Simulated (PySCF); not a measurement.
Two species compared at the same levels of theory.

First species: C7H9NOS.
Structure used (GFN2-xTB), in Å, numbered top down from 1:
```
atom  x, y, z in Å
C1    -1.552    2.901   -0.867
C2    -1.294    1.733   -0.873
C3    -0.968    0.320   -0.851
C4    -1.882   -0.447    0.126
N5    -1.132   -0.422    1.357
C6     0.173   -0.115    1.227
O7     0.989   -0.067    2.118
C8     0.427    0.111   -0.255
S9     1.175   -1.437   -0.912
C10    2.809   -1.309   -0.144
H11   -1.786    3.924   -0.875
H12   -1.034   -0.084   -1.865
H13   -2.036   -1.478   -0.218
H14   -2.852    0.040    0.247
H15   -1.530   -0.702    2.237
H16    1.122    0.926   -0.455
H17    3.366   -0.503   -0.615
H18    2.684   -1.123    0.919
H19    3.309   -2.258   -0.308
```

Second species: C6H10NPS.
InChI=1S/C6H10NPS/c1-5-4-8-6(9-5)7(2)3/h4H,1-3H3

Levels: PBE0/pcSseg-1 for HOMO energy, LUMO energy and HOMO–LUMO gap. Geometries: GFN2-xTB. Each structure is a single optimised conformer of the isolated species, non-relativistic unless stated. Electronic properties by PySCF.

Dipoles, sizes and rotational constants follow the conformer. The torsions of the flexible species, by atom-mapped SMILES:
- `[CH3:1][c:2]1[cH:3][p:4][c:5]([N:6]([CH3:7])[CH3:8])[s:9]1`: P4–C5–N6–C7 -165°

The conformers of `C#C[C@@H]1CNC(=O)[C@H]1SC` aren't listed.

```csv
property,column X,column Y
HOMO energy,-5.31 eV,-6.47 eV
LUMO energy,-0.43 eV,-0.02 eV
HOMO–LUMO gap,4.88 eV,6.45 eV
```

Q: Which column belongs to which species?

A: Column X is the second species and column Y the first. The first has 19 atoms and 82 electrons, the second 19 and 84.

Q: How does each property change from the first species to the second?

A: HOMO energy +1.16 eV; LUMO energy -0.41 eV; HOMO–LUMO gap -1.57 eV.

Timing: of two timed runs behind this (PBE0/pcSseg-1 NMR shielding; inputs of 19 atoms), the shorter took 57 s of wall time and the longer 78 s, on one thread of Arm Neoverse V1 (where recorded). Some hosts were shared, so the times are rough.
